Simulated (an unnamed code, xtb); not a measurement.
C3H8GeN2Si: which of two isomers lies lower

Structure X is `C[C@@H]1[SiH2][NH][Ge@@H]1[C]#N`, a singlet and structure Y is `C#[C][Ge@@H]1[CH2]N[SiH2][NH]1`, a singlet. Both are isolated molecules in the gas phase, relaxed with B3LYP-D3(BJ)/def2-SVP; the shapes shown needn't be the lowest conformers.

X (Å):

```xyz
15

C    -1.5917   -2.1785   -0.6640
C    -0.5780   -1.0607   -0.9242
C    -3.0584    0.9009   -0.1868
Ge   -1.2518    0.8096   -0.9140
N     0.0283    1.1143    0.3796
N    -4.1300    0.9005    0.2613
Si    0.6107   -0.5355    0.4898
H    -1.0856   -3.1496   -0.5361
H    -2.3065   -2.2882   -1.4954
H    -2.1796   -1.9925    0.2486
H    -0.0242   -1.2409   -1.8606
H     0.3266   -1.2361    1.7790
H     2.0660   -0.7021    0.1925
H     0.2437    1.9559    0.9019
H    -1.2294    1.7398   -2.1393
```

Y (Å):

```json
{"atom": "C", "x (Å)": "-3.2618", "y (Å)": "-3.0885", "z (Å)": "-0.8003"}
{"atom": "C", "x (Å)": "-2.2925", "y (Å)": "-2.4680", "z (Å)": "-0.4032"}
{"atom": "C", "x (Å)": "-1.2953", "y (Å)": "0.2892", "z (Å)": "0.9735"}
{"atom": "Ge", "x (Å)": "-0.7793", "y (Å)": "-1.4727", "z (Å)": "0.2210"}
{"atom": "N", "x (Å)": "-0.5200", "y (Å)": "1.2766", "z (Å)": "0.2359"}
{"atom": "N", "x (Å)": "0.2159", "y (Å)": "-0.8293", "z (Å)": "-1.1937"}
{"atom": "Si", "x (Å)": "0.2514", "y (Å)": "0.9080", "z (Å)": "-1.2778"}
{"atom": "H", "x (Å)": "-4.1174", "y (Å)": "-3.6357", "z (Å)": "-1.1522"}
{"atom": "H", "x (Å)": "0.0270", "y (Å)": "-2.3913", "z (Å)": "1.1600"}
{"atom": "H", "x (Å)": "-2.3915", "y (Å)": "0.4091", "z (Å)": "0.8742"}
{"atom": "H", "x (Å)": "-1.0593", "y (Å)": "0.3049", "z (Å)": "2.0522"}
{"atom": "H", "x (Å)": "-0.5213", "y (Å)": "2.2117", "z (Å)": "0.6279"}
{"atom": "H", "x (Å)": "1.6159", "y (Å)": "1.5214", "z (Å)": "-1.3120"}
{"atom": "H", "x (Å)": "-0.4486", "y (Å)": "1.4026", "z (Å)": "-2.5096"}
{"atom": "H", "x (Å)": "0.3862", "y (Å)": "-1.4223", "z (Å)": "-1.9992"}
```

Quicker runs give these differences E(Y) − E(X): GFN2-xTB −8.3 kcal/mol; HF/STO-3G +28.4 kcal/mol (at GFN2-xTB geometries); r2SCAN-D4/def2-SVP +18.6 kcal/mol (at GFN2-xTB geometries).

Which of the two would you expect CCSD(T)/def2-SVP + ΔMP2/def2-TZVPP electronic energies to favour?

Structure X; the calculation gives E(Y) − E(X) = +17.2 kcal/mol.

Level by level:

| level | geometry | E(Y) − E(X) (kcal/mol) | departure from the last row (kcal/mol) | job, with rough time for the two |
| --- | --- | --- | --- | --- |
| GFN2-xTB | GFN2-xTB | −8.3 | −25.6 | optimisation |
| HF/STO-3G | GFN2-xTB | +28.4 | +11.2 | single point, 0.64 s |
| r2SCAN-D4/def2-SVP | GFN2-xTB | +18.6 | +1.3 | single point, 5 s |
| B3LYP-D3(BJ)/def2-SVP | B3LYP-D3(BJ)/def2-SVP | +18.4 | +1.2 | optimisation, 72 s |
| HF/def2-SVP | B3LYP-D3(BJ)/def2-SVP | +16.8 | −0.4 | part of the CCSD(T) run |
| MP2/def2-SVP | B3LYP-D3(BJ)/def2-SVP | +23.4 | +6.2 | part of the CCSD(T) run |
| CCSD(T)/def2-SVP | B3LYP-D3(BJ)/def2-SVP | +23.0 | +5.7 | single point |
| CCSD(T)/def2-SVP + ΔMP2/def2-TZVPP | B3LYP-D3(BJ)/def2-SVP | +17.2 |  | single point, 2 min |

As drawn, Y has 1 C≡C, 1 C–N, 1 N–Si, 1 N–H in place of 1 C–C, 1 C–Si, 1 C≡N, 1 C–H. Structure X has a 4-membered ring, Y a 5-membered ring.

GFN2-xTB puts the two in the other order. The largest departure from CCSD(T)/def2-SVP + ΔMP2/def2-TZVPP is that of GFN2-xTB, 25.6 kcal/mol. The last row adds to CCSD(T) the change of the MP2 difference between the two basis sets, here −5.7 kcal/mol, a large step that makes the value less sure.

With thermal terms from frequencies at re-optimised GFN2-xTB minima (ideal gas, soft modes damped towards free rotors, one conformer each, 298.15 K, 1 atm): on the last row, ΔE + ΔZPE = +16.5, ΔH = +16.5, ΔG = +16.4 kcal/mol.

The correlated steps freeze 19 core orbitals; the filled d shell of Ge is correlated, in a basis made for valence electrons. Programs: unnamed code, xtb 6.7.1; the last row on 4 threads of Arm Neoverse V1 on a shared host.
